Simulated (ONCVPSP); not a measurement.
# manganese: ONCV pseudisation with LDA (Perdew-Wang 92), scalar-relativistic reference atom.

ONCVPSP 4.0.1 was run on this input:

```
# ATOM AND REFERENCE CONFIGURATION
# atsym  z   nc   nv     iexc    psfile
  Mn 25.00    5    2  -001012      upf
#
#   n    l    f
    1    0    2.00
    2    0    2.00
    2    1    6.00
    3    0    2.00
    3    1    6.00
    3    2    5.00
    4    0    1.75
#
# PSEUDOPOTENTIAL AND OPTIMIZATION
# lmax
    3
#
#   l,   rc,      ep,       ncon, nbas, qcut
    0    2.45    0.00    4    7    3.40
    1    2.20    0.33    4    8    3.50
    2    1.70    0.00    4    9    7.70
    3    1.70    0.05    4    9    7.20
#
# LOCAL POTENTIAL
# lloc, lpopt,  rc(5),   dvloc0
    3    5    1.70    0.00
#
# VANDERBILT-KLEINMAN-BYLANDER PROJECTORs
# l, nproj, debl
    0    3    3.90
    1    3    3.40
    2    3    3.80
    3    0    3.80
#
# MODEL CORE CHARGE
# icmod, fcfact, rcfact
    0    0.00    0.00
#
# LOG DERIVATIVE ANALYSIS
# epsh1, epsh2, depsh
   -2.00    5.00    0.02
#
# OUTPUT GRID
# rlmax, drl
    6.00    0.01
#
# TEST CONFIGURATIONS
# ncnf
    4
# nvcnf
#   n    l    f
    2
    3    2    5.00
    4    0    2.00
#
    2
    3    2    5.00
    4    0    1.00
#
    2
    3    2    5.00
    4    0    0.00
#
    2
    3    2    5.50
    4    0    1.50
#
```

Command:

```bash
oncvpsp.x < Mn.dat > Mn.out
```

Resulting log (shortened: citation, most of the input echo, consistency checks and plot data are left out):

```
ONCVPSP  (Optimized Norm-Conservinng Vanderbilt PSeudopotential)
scalar-relativistic version 4.0.1

#   n    l    f        energy (Ha)
    1    0    2.00    -2.3580365E+02
    2    0    2.00    -2.7345292E+01
    2    1    6.00    -2.3213418E+01
    3    0    2.00    -3.2096056E+00
    3    1    6.00    -2.0734993E+00
    3    2    5.00    -3.2792532E-01
    4    0    1.75    -2.5406197E-01

Reference configufation results
  iterations    27
  all-electron total energy (Ha)   -1.15608566D+03

Begin loop to  construct optimized pseudo wave functions
and semi-local pseudopoentials for all angular momenta

   Wellstate for l =  0  n =  7
     eigenvalue =   3.6459
     asymptotic potential =   4.1459
     half-point radius =  4.2272

   Wellstate for l =  0  n =  9
     eigenvalue =   7.5459
     asymptotic potential =   8.0459
     half-point radius =  4.3081

Calculating optimized projector #   1

 for l=   0

    Fraction of norm inside rc  0.355933
    Optimizing pswf for qcut=   3.39 a_B^-1,  ecut=   5.75 Ha
    Residual kinetic energy error=  6.41D-05 Ha

    Energy error per electron        Cutoff
         Ha          eV             Ha
         0.01000     0.27211        2.64
         0.00100     0.02721        4.20
         0.00010     0.00272        5.57
         0.00001     0.00027       14.34

Calculating optimized projector #   2

 for l=   0

    Fraction of norm inside rc  0.155008
    Optimizing pswf for qcut=   3.39 a_B^-1,  ecut=   5.75 Ha
    Residual kinetic energy error=  8.42D-02 Ha

    Energy error per electron        Cutoff
         Ha          eV             Ha
         0.01000     0.27211       10.01
         0.00100     0.02721       23.89
         0.00010     0.00272       28.60
         0.00001     0.00027       32.40

Calculating optimized projector #   3

 for l=   0

    Fraction of norm inside rc  0.094955
    Optimizing pswf for qcut=   3.39 a_B^-1,  ecut=   5.75 Ha
    Residual kinetic energy error=  5.82D-01 Ha

    Energy error per electron        Cutoff
         Ha          eV             Ha
         0.01000     0.27211       17.62
         0.00100     0.02721       31.47
         0.00010     0.00272       35.65
         0.00001     0.00027       38.65

WARNING wellstate: moderately localized bound state found for n= 4 l=  1
WARNING scattering state with energy  0.05000000
WARNING will be used for the first projector

   Wellstate for l =  1  n =  4
     eigenvalue =   0.0500
     asymptotic potential =   0.5500
     half-point radius =  3.6782

   Wellstate for l =  1  n =  6
     eigenvalue =   3.4500
     asymptotic potential =   3.9500
     half-point radius =  3.4761

   Wellstate for l =  1  n =  8
     eigenvalue =   6.8500
     asymptotic potential =   7.3500
     half-point radius =  3.8879

Calculating optimized projector #   1

 for l=   1

    Fraction of norm inside rc  0.252580
    Optimizing pswf for qcut=   3.49 a_B^-1,  ecut=   6.10 Ha
    Residual kinetic energy error=  1.82D-04 Ha

    Energy error per electron        Cutoff
         Ha          eV             Ha
         0.01000     0.27211        1.57
         0.00100     0.02721        3.68
         0.00010     0.00272       21.88
         0.00001     0.00027       41.95

Calculating optimized projector #   2

 for l=   1

    Fraction of norm inside rc  0.159653
    Optimizing pswf for qcut=   3.49 a_B^-1,  ecut=   6.10 Ha
    Residual kinetic energy error=  5.67D-02 Ha

    Energy error per electron        Cutoff
         Ha          eV             Ha
         0.01000     0.27211       11.64
         0.00100     0.02721       47.10
         0.00010     0.00272       57.77
         0.00001     0.00027       77.12

Calculating optimized projector #   3

 for l=   1

    Fraction of norm inside rc  0.115750
    Optimizing pswf for qcut=   3.49 a_B^-1,  ecut=   6.10 Ha
    Residual kinetic energy error=  3.65D-01 Ha

    Energy error per electron        Cutoff
         Ha          eV             Ha
         0.01000     0.27211       60.65
         0.00100     0.02721       72.36
         0.00010     0.00272       89.66
         0.00001     0.00027      128.52

   Wellstate for l =  2  n =  6
     eigenvalue =   3.4721
     asymptotic potential =   3.9721
     half-point radius =  3.6374

   Wellstate for l =  2  n =  7
     eigenvalue =   7.2721
     asymptotic potential =   7.7721
     half-point radius =  3.1601

Calculating optimized projector #   1

 for l=   2

    Fraction of norm inside rc  0.807266
    Optimizing pswf for qcut=   7.71 a_B^-1,  ecut=  29.72 Ha
    Residual kinetic energy error=  2.99D-04 Ha

    Energy error per electron        Cutoff
         Ha          eV             Ha
         0.01000     0.27211       23.38
         0.00100     0.02721       27.41
         0.00010     0.00272       55.20
         0.00001     0.00027      109.23

Calculating optimized projector #   2

 for l=   2

    Fraction of norm inside rc  0.135892
    Optimizing pswf for qcut=   7.71 a_B^-1,  ecut=  29.72 Ha
    Residual kinetic energy error=  3.75D-03 Ha

    Energy error per electron        Cutoff
         Ha          eV             Ha
         0.01000     0.27211       27.09
         0.00100     0.02721       55.85
         0.00010     0.00272      129.54
         0.00001     0.00027      151.64

Calculating optimized projector #   3

 for l=   2

    Fraction of norm inside rc  0.097039
    Optimizing pswf for qcut=   7.71 a_B^-1,  ecut=  29.72 Ha
    Residual kinetic energy error=  3.78D-02 Ha

    Energy error per electron        Cutoff
         Ha          eV             Ha
         0.01000     0.27211       34.33
         0.00100     0.02721       78.75
         0.00010     0.00272      153.59
         0.00001     0.00027      169.08

   Wellstate for l =  3  n =  4
     eigenvalue =   0.0500
     asymptotic potential =   0.5500
     half-point radius = 37.0057

Calculating optimized projector #   1

 for l=   3

    Fraction of norm inside rc  0.000006
    Optimizing pswf for qcut=   7.19 a_B^-1,  ecut=  25.88 Ha
    Residual kinetic energy error=  2.92D-10 Ha

    Energy error per electron        Cutoff
         Ha          eV             Ha
         0.01000     0.27211        0.09
         0.00100     0.02721        0.31
         0.00010     0.00272        0.67
         0.00001     0.00027        1.69

Construct Vanderbilt / Kleinmman-Bylander projectors

B matrix Hermiticity error, ll=   0
   1   2    9.9043E-05
   1   3    1.0311E-04
   2   3   -1.8306E-04

  Orthonormal projector coefficients  1.2948E+01  3.7250E+00  5.4109E-01

B matrix Hermiticity error, ll=   1
   1   2   -1.5365E-04
   1   3   -1.0385E-04
   2   3   -1.9541E-04

  Orthonormal projector coefficients  2.0166E+01  4.9045E+00  8.3099E-01

B matrix Hermiticity error, ll=   2
   1   2    1.9401E-04
   1   3   -2.2101E-04
   2   3    2.0294E-04

  Orthonormal projector coefficients -1.0124E+01 -5.5626E+00 -1.9406E+00

Pseudoatom total energy  -13.957194

Diagnostic tests using Vanderbilt-Kleinman-Bylander pseudopotentials
  1 or more projectors used as specified by nproj input data

   l    rcore       rmatch      e in        delta e   norm test  slope test

   0   2.4573908   2.5320025  -0.2540620  -0.0000005   1.0000114   1.0000378
   0   2.4573908   2.5320025   3.6459380   0.0000550   1.0000974   1.0000974
   0   2.4573908   2.5320025   7.5459380   0.0001562   1.0001759   1.0001759

   1   2.2065337   2.2735289   0.0500000   0.0000025   1.0000705   1.0000705
   1   2.2065337   2.2735289   3.4500000   0.0000378   1.0002103   1.0002103
   1   2.2065337   2.2735289   6.8500000   0.0000646   1.0004696   1.0004696

   2   1.7060722   1.7578722  -0.3279253  -0.0000024   1.0000655   1.0000714
   2   1.7060722   1.7578722   3.4720747   0.0000477   1.0001838   1.0001838
   2   1.7060722   1.7578722   7.2720747   0.0000871   1.0003164   1.0003164

   3   1.7060722   1.7578722   0.0500000   0.0000086   1.0000009   1.0000009

 Testing for bound ghosts
   n   l    E NL Schr. Eq   E Basis Diag.   E Cutoff

   1   0       -0.254063       -0.251418     43.16

   2   1       -0.104316       -0.076276     80.63

   3   2       -0.327928       -0.326625    190.50

 Testing for highly-localized positive-energy ghosts
       l    <radius>/rc     E Basis Diag.   E Cutoff

       0        0.213776        4.593397     43.16  WARNING - GHOST(+)

       1        0.403152        7.616889     80.63  WARNING - GHOST(+)

Test configuration 0

   n   l     f        eae           eps        diff
   1   0  2.0000 -235.80364699
   2   0  2.0000  -27.34529244
   2   1  6.0000  -23.21341764
   3   0  2.0000   -3.20960561
   3   1  6.0000   -2.07349929
   3   2  5.0000   -0.32792532   -0.32792776   -2.44D-06
   4   0  1.7500   -0.25406197   -0.25406252   -5.43D-07

    Total energies and differences
      AE_ref= -1.15608566D+03  AE_tst= -1.15608566D+03  dif=  0.00D+00
      PS_ref= -1.39571937D+01  PS_tst= -1.39571937D+01  dif=  3.73D-14
      PSP excitation error= -3.73D-14

Test configuration 1

   n   l     f        eae           eps        diff
   1   0  2.0000 -235.73234374
   2   0  2.0000  -27.27534126
   2   1  6.0000  -23.14334828
   3   0  2.0000   -3.13866049
   3   1  6.0000   -2.00246028
   3   2  5.0000   -0.25757938   -0.25779734   -2.18D-04
   4   0  2.0000   -0.19413997   -0.19418569   -4.57D-05

    Total energies and differences
      AE_ref= -1.15608566D+03  AE_tst= -1.15614163D+03  dif= -5.60D-02
      PS_ref= -1.39571937D+01  PS_tst= -1.40131715D+01  dif= -5.60D-02
      PSP excitation error=  1.20D-05

Test configuration 2

   n   l     f        eae           eps        diff
   1   0  2.0000 -236.04001575
   2   0  2.0000  -27.57635697
   2   1  6.0000  -23.44494514
   3   0  2.0000   -3.44378808
   3   1  6.0000   -2.30789128
   3   2  5.0000   -0.55913169   -0.55800193    1.13D-03
   4   0  1.0000   -0.44699942   -0.44653967    4.60D-04

    Total energies and differences
      AE_ref= -1.15608566D+03  AE_tst= -1.15582387D+03  dif=  2.62D-01
      PS_ref= -1.39571937D+01  PS_tst= -1.36955099D+01  dif=  2.62D-01
      PSP excitation error=  1.09D-04

Test configuration 3

   n   l     f        eae           eps        diff
   1   0  2.0000 -236.39862315
   2   0  2.0000  -27.92476866
   2   1  6.0000  -23.79424140
   3   0  2.0000   -3.79666700
   3   1  6.0000   -2.66079111
   3   2  5.0000   -0.90482922   -0.90019179    4.64D-03

    Total energies and differences
      AE_ref= -1.15608566D+03  AE_tst= -1.15524066D+03  dif=  8.45D-01
      PS_ref= -1.39571937D+01  PS_tst= -1.31137123D+01  dif=  8.43D-01
      PSP excitation error=  1.52D-03

Test configuration 4

   n   l     f        eae           eps        diff
   1   0  2.0000 -235.64694156
   2   0  2.0000  -27.17803756
   2   1  6.0000  -23.04721734
   3   0  2.0000   -3.05318838
   3   1  6.0000   -1.91974631
   3   2  5.5000   -0.18846599   -0.18748128    9.85D-04
   4   0  1.5000   -0.17539914   -0.17582217   -4.23D-04

    Total energies and differences
      AE_ref= -1.15608566D+03  AE_tst= -1.15616034D+03  dif= -7.47D-02
      PS_ref= -1.39571937D+01  PS_tst= -1.40315244D+01  dif= -7.43D-02
      PSP excitation error= -3.41D-04
```

The run took about 6.5 s on one core of a shared server CPU.
